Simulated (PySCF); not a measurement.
Al2(mu-F)2(F)4 (Al2F6), SMILES [Al]([F])([F])[F].[F][Al]([F])[F] (of the two monomers; the molecule is their bridged dimer), neutral, multiplicity 1.

Geometry: B3LYP-D3(BJ)/def2-SVP. The isomer is the one that the SMILES or the coordinates give; other isomers of the formula were not compared.

Computed with PBE/def2-TZVP run with PySCF.

Symmetry labels are those of the subgroup D2h that the program uses (full group D2h).

Computed valence orbital energies around the gap with their symmetry:
```json
[
 {"orbital": "HOMO−7", "symmetry": "Ag", "energy (eV)": "-10.39"},
 {"orbital": "HOMO−6", "symmetry": "B3u", "energy (eV)": "-10.38"},
 {"orbital": "HOMO−5", "symmetry": "B1u", "energy (eV)": "-10.30"},
 {"orbital": "HOMO−4", "symmetry": "B2g", "energy (eV)": "-10.24"},
 {"orbital": "HOMO−3", "symmetry": "Au", "energy (eV)": "-10.09"},
 {"orbital": "HOMO−2", "symmetry": "B1g", "energy (eV)": "-10.01"},
 {"orbital": "HOMO−1", "symmetry": "B3g", "energy (eV)": "-9.91"},
 {"orbital": "HOMO", "symmetry": "B2u", "energy (eV)": "-9.86"},
 {"orbital": "LUMO", "symmetry": "Ag", "energy (eV)": "-2.28"},
 {"orbital": "LUMO+1", "symmetry": "B1u", "energy (eV)": "-0.85"},
 {"orbital": "LUMO+2", "symmetry": "B3u", "energy (eV)": "-0.38"},
 {"orbital": "LUMO+3", "symmetry": "B2u", "energy (eV)": "0.64"}
]
```
